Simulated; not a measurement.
The numbers below are computed, except where a source is named.
All-electron atom: Ds in [Rn] 5f13 6d7 7s1 7p3 (a chosen configuration; the ground configuration is not known).

Code: a radial shooting solver on a logarithmic mesh with Libxc functionals. Model: Dirac Kohn-Sham, PBE, spin-unpolarised, spherical densities, point nucleus; open shells fill j = l - 1/2 first.

Energy parts (Ry):
| part | energy |
|---|---|
| total | -90384.3366 |
| kinetic | 129167.4015 |
| electron-nucleus | -250462.6721 |
| Hartree | 32269.1545 |
| exchange-correlation | -1358.2206 |

Orbitals (lengths in bohr, moments of r in powers of bohr; r(max) is where P^2 peaks; r(90%) holds 90 % of the orbital's charge):
| orbital | occ. | eigenvalue (Ry) | <r> | r(max) | r(90%) | <1/r> |
|---|---|---|---|---|---|---|
| 1s1/2 | 2 | -13487.40 | 0.01008 | 0.005465 | 0.0192 | 182.8 |
| 2s1/2 | 2 | -2717.176 | 0.04145 | 0.03564 | 0.0669 | 48.51 |
| 2p1/2 | 2 | -2629.784 | 0.03247 | 0.02363 | 0.0568 | 48.11 |
| 2p3/2 | 4 | -1907.072 | 0.04557 | 0.03534 | 0.0743 | 28.13 |
| 3s1/2 | 2 | -724.2009 | 0.1098 | 0.1025 | 0.163 | 16.96 |
| 3p1/2 | 2 | -685.5777 | 0.1020 | 0.09374 | 0.156 | 16.76 |
| 3p3/2 | 4 | -511.4774 | 0.1253 | 0.1165 | 0.188 | 11.43 |
| 3d3/2 | 4 | -456.9680 | 0.1069 | 0.08818 | 0.167 | 11.33 |
| 3d5/2 | 6 | -426.7188 | 0.1133 | 0.09376 | 0.175 | 10.53 |
| 4s1/2 | 2 | -205.1050 | 0.2359 | 0.2273 | 0.338 | 7.188 |
| 4p1/2 | 2 | -187.0719 | 0.2322 | 0.2223 | 0.337 | 7.039 |
| 4p3/2 | 4 | -137.8424 | 0.2750 | 0.2641 | 0.397 | 5.230 |
| 4d3/2 | 4 | -111.4963 | 0.2667 | 0.2501 | 0.394 | 5.061 |
| 4d5/2 | 6 | -103.4410 | 0.2781 | 0.2609 | 0.409 | 4.773 |
| 4f5/2 | 6 | -68.83043 | 0.2577 | 0.2139 | 0.393 | 4.557 |
| 4f7/2 | 8 | -66.47911 | 0.2630 | 0.2185 | 0.400 | 4.449 |
| 5s1/2 | 2 | -52.74422 | 0.4687 | 0.4543 | 0.660 | 3.301 |
| 5p1/2 | 2 | -44.93584 | 0.4784 | 0.4603 | 0.679 | 3.174 |
| 5p3/2 | 4 | -31.04713 | 0.5632 | 0.5394 | 0.797 | 2.475 |
| 5d3/2 | 4 | -20.14474 | 0.5980 | 0.5592 | 0.862 | 2.271 |
| 5d5/2 | 6 | -18.16162 | 0.6236 | 0.5817 | 0.899 | 2.153 |
| 5f5/2 | 6 | -5.40930 | 0.7347 | 0.6320 | 1.11 | 1.771 |
| 5f7/2 | 7 | -5.00511 | 0.7521 | 0.6447 | 1.14 | 1.726 |
| 6s1/2 | 2 | -9.71050 | 0.9643 | 0.9060 | 1.36 | 1.457 |
| 6p1/2 | 2 | -6.99047 | 1.036 | 0.9566 | 1.47 | 1.337 |
| 6p3/2 | 4 | -4.15220 | 1.265 | 1.149 | 1.80 | 1.038 |
| 6d3/2 | 4 | -1.15752 | 1.654 | 1.382 | 2.47 | 0.7839 |
| 6d5/2 | 3 | -0.92885 | 1.772 | 1.462 | 2.66 | 0.7284 |
| 7s1/2 | 1 | -0.97756 | 2.383 | 2.079 | 3.45 | 0.5415 |
| 7p1/2 | 2 | -0.42995 | 2.971 | 2.457 | 4.44 | 0.4304 |
| 7p3/2 | 1 | -0.19235 | 4.088 | 3.260 | 6.23 | 0.3076 |

The highest occupied level is 7p3/2 at -2.617 eV. Summed over all electrons, <r^2> = 99.04 bohr^2, which gives a Langevin (diamagnetic) susceptibility term of -78.4 x 10^-6 cm^3/mol. The density falls to 0.001 e/bohr^3 at r = 4.98 bohr.

The run behind this took 0.33 s (wall time) on one thread (processor not recorded).
